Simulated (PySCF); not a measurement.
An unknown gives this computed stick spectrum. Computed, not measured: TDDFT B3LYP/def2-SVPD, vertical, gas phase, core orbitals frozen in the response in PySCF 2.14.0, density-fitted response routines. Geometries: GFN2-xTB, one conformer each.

```tsv
state	ν̃ (cm⁻¹)	f	main configurations (H = HOMO, L = LUMO)
S1	49480	0.012	H→L (90%)
S2	53180	0.020	H→L+1 (90%)
S3	57550	0.012	H→L+2 (87%), H→L+5 (8%)
S4	59170	0.012	H→L+3 (60%), H→L+4 (34%)
S5	60490	0.010	H→L+5 (70%), H→L+3 (12%)
S6	60670	0.0058	H→L+4 (53%), H→L+3 (21%), H→L+5 (11%)
S7	62150	0.116	H-1→L (87%)
S8	62390	0.023	H→L+6 (78%)
```

Orbital energies (eV): HOMO-3 -9.59, HOMO-2 -9.08, HOMO-1 -8.89, HOMO -7.40, LUMO -0.29, LUMO+1 0.00, LUMO+2 0.54.

Question: Which structure fits? All have the formula C2H8F3NSi2.
A. `C[Si@H]([SiH2]N)C(F)(F)F`
B. `N[SiH2]C[SiH2]C(F)(F)F`
C. `F[SiH2]C(CN[SiH3])(F)F`
D. `FC(F)(F)[SiH2]CN[SiH3]`
E. `CN([SiH3])C[Si](F)(F)F`

Answer: B. Its S1, at 6.13 eV, is the highest among the candidates; the nearest of the others has S1 at 5.38 eV. S1 is HOMO→LUMO (90%). Löwdin shares by element: HOMO nitrogen 61%, hydrogen 14% or more, silicon 13% or more; LUMO silicon 37%, carbon 9% or more, hydrogen 8% or more (atoms not listed hold the other 46%). At the same level the other candidates give, for their lowest levels:
- `CN([SiH3])C[Si](F)(F)F`: 5.21 eV (f 0.010); 5.93 eV (f 0.032); 6.23 eV (f 0.014); 6.45 eV (f 0.027); 6.67 eV (f 0.003); T1 5.00 eV; HOMO -6.64, LUMO -0.41 eV
- `FC(F)(F)[SiH2]CN[SiH3]`: 5.29 eV (f 0.005); 5.66 eV (f 0.034); 6.19 eV (f 0.016); 6.38 eV (f 0.042); 6.53 eV (f 0.010); T1 5.08 eV; HOMO -6.62, LUMO -0.33 eV
- `C[Si@H]([SiH2]N)C(F)(F)F`: 5.38 eV (f 0.003); 6.36 eV (f 0.008); 6.79 eV (f 0.057); 6.92 eV (f 0.022); 7.12 eV (f 0.021); T1 5.08 eV; HOMO -7.46, LUMO -1.00 eV
- `F[SiH2]C(F)(F)CN[SiH3]`: 5.17 eV (f 0.000); 6.15 eV (f 0.002); 6.39 eV (f 0.009); 6.66 eV (f 0.008); 6.82 eV (f 0.019); T1 5.06 eV; HOMO -6.91, LUMO -0.88 eV

Shape of the structure used: `[NH2:1][SiH2:2][CH2:3][SiH2:4][C:5]([F:6])([F:7])[F:8]`: N1–Si2–C3–Si4 -50°, Si2–C3–Si4–C5 -49°, C3–Si4–C5–F6 74°, H–N1–Si2–C3 62°, H–N1–Si2–C3 -164°.
Triplets come from the Tamm–Dancoff approximation.

Timing: 5 timed runs behind this (TDDFT B3LYP/def2-SVPD; inputs of 16 atoms) took 90 s to 1.8 min of wall time each (median 98 s), on one thread of Arm Neoverse N1. The hosts were shared with other jobs.
